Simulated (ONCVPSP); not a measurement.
# Pseudopotential generation for Tc (Z = 43): ONCV, PBE, fully relativistic.

ONCVPSP 4.0.1 input, shortened (lines: element, Z, core and valence counts, functional; n l f; lmax; l rc ep ncon nbas qcut; lloc lpopt rc5 dvloc0; l nproj debl; icmod fcfact rcfact), PBE, fully relativistic:

```
  Tc 43.00    8    2        4      upf
    1    0    2.00
    2    0    2.00
    2    1    6.00
    3    0    2.00
    3    1    6.00
    3    2   10.00
    4    0    2.00
    4    1    6.00
    4    2    5.00
    5    0    2.00
    2
    0    3.00    0.00    3    6    2.40
    1    2.95    0.29    5    9    2.80
    2    1.65    0.00    3    7    6.90
    2    5    1.65    0.00
    0    2    0.80
    1    2    2.80
    2    0    0.90
    1    0.25    0.00
```

Open shells are filled in proportion to 2j + 1.

In the p channel the program set the typed energies aside and used 0.050, 2.850 Ha (j = l + 1/2; the other j can differ).

All-electron outer shells of the reference configuration (PBE, scalar-relativistic, ld1.x):

```tsv
shell	level (eV)	outermost node (bohr)	outermost maximum (bohr)
4p	-45.34	0.51	1.03
4d	-6.66	0.50	1.27
5s	-5.04	1.28	2.72
```

(1) Estimate the cutoffs (Ha) at which the residual kinetic energy of the hardest occupied pseudo-wave falls to 1 and 0.1 mHa per electron.

(2) Does the potential have ghost states?

(3) Which valence shell sets the plane-wave cutoff?

(4) Tests: 4d5 5s1; 4d5 5s0; 4d4 5s0; 4d5 5s1 5p1. Which has the largest error in its energy relative to the reference configuration, and how large is it?

Results:

(1) 19 Ha and 23 Ha.

(2) Ghosts flagged at negative energy: s at -50.6 eV; GHOST(+) flagged for p3/2 at 54.8 eV, p1/2 at 57.0 eV. A true bound ghost makes a file unfit for plane-wave use.

(3) 4d: 19 Ha for 1 mHa per electron, against 3 Ha for 5s.

(4) 4d4 5s0, with -194 meV (all-electron minus pseudo) on +51.71 eV.

The ONCVPSP run behind this took 4.3 s (wall time) on one thread (processor not recorded).
